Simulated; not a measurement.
The numbers below are computed, except where a source is named.
Kinetic energies: the exact non-interacting value of the Kohn-Sham orbitals and orbital-free approximations, in hartree. Species: Li2+ 1s1; Se4+ [Ar] 3d10 4s2; Eu [Xe] 4f7 6s2; La55+ [He]. Code: a radial shooting solver on a logarithmic mesh with Libxc functionals. Model: non-relativistic Kohn-Sham, PBE, spin-polarised, spherical densities, point nucleus. Every spin shell is full or empty, so the densities are truly spherical. Functionals are evaluated on that one density, not self-consistently.

| functional | Li2+ | Se4+ | Eu | La55+ |
|---|---|---|---|---|
| exact | 4.48115 | 2395.98 | 10423.3 | 3212.75 |
| Thomas-Fermi | 4.1012 | 2251.5 | 9900.5 | 2946.7 |
| von Weizsacker | 4.4812 | 1135.8 | 4012.3 | 3212.8 |
| TF + vW | 8.5824 | 3387.4 | 13913 | 6159.5 |
| TF + vW/5 | 4.9974 | 2478.7 | 10703 | 3589.3 |
| LC94 | 4.5772 | 2395.9 | 10422 | 3287.2 |
| APBEK | 4.5706 | 2397.8 | 10426 | 3282.1 |
| Perdew 92 | 4.6001 | 2378.0 | 10347 | 3304.4 |
| Thakkar | 4.5864 | 2384.1 | 10348 | 3293.4 |
| LKT | 7.2780 | 2931.7 | 12245 | 5227.6 |
| PG1 | 6.9486 | 2819.8 | 11847 | 4992.8 |
| DePristo-Kress | 4.6035 | 2393.4 | 10402 | 3310.1 |
| Ernzerhof | 4.7719 | 2386.4 | 10372 | 3430.9 |

Cost: 4 timed runs behind this needed 0.05 to 0.25 s of wall time each, on one thread (processor not recorded).
